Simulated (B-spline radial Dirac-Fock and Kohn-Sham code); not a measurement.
## Elastic and transport cross sections of plutonium for positrons

Model: relativistic (Dirac) partial waves in the static field of the Dirac-Fock atom, without polarisation or absorption potentials. Program: a radial atomic solver. Below a few hundred eV the neglected polarisation potential matters, most of all at small angles. σ_tr1 and σ_tr2 weight the cross section with 1 − P₁ and 1 − P₂ of cos θ; "backward" is the share scattered beyond 90°.

```csv
energy (eV),σ (a₀²),σ_tr1 (a₀²),σ_tr2 (a₀²),σ/σ_tr1,backward (%)
105,32.5,5.73,9.68,5.66,5.2
122,30.7,5.19,8.80,5.91,4.9
130,30.0,4.97,8.44,6.02,4.8
135,29.5,4.85,8.24,6.09,4.7
285,22.0,2.86,5.01,7.70,3.6
296,21.7,2.79,4.88,7.80,3.5
386,19.5,2.28,4.04,8.55,3.1
502,17.5,1.86,3.33,9.42,2.8
908,13.6,1.14,2.11,11.9,2.0
5560,5.72,0.194,0.396,29.5,0.65
6140,5.43,0.174,0.357,31.2,0.61
6820,5.13,0.155,0.320,33.1,0.56
8110,?,?,?,?,?
9680,4.24,0.104,0.219,40.8,0.43
25000,2.45,0.0319,0.0717,77.0,0.18
93300,1.12,0.00496,0.0122,226,0.041
```

Q: Fill in the row for 8.11 keV.

A: σ = 4.67 a₀², σ_tr1 = 0.128 a₀², σ_tr2 = 0.266 a₀², σ/σ_tr1 = 36.6, backward 0.49 %. The ratio σ/σ_tr1 is roughly the number of elastic collisions that randomise the direction.

Values without a named source are computed, but for edge energies of neutral atoms, which are taken from tables.
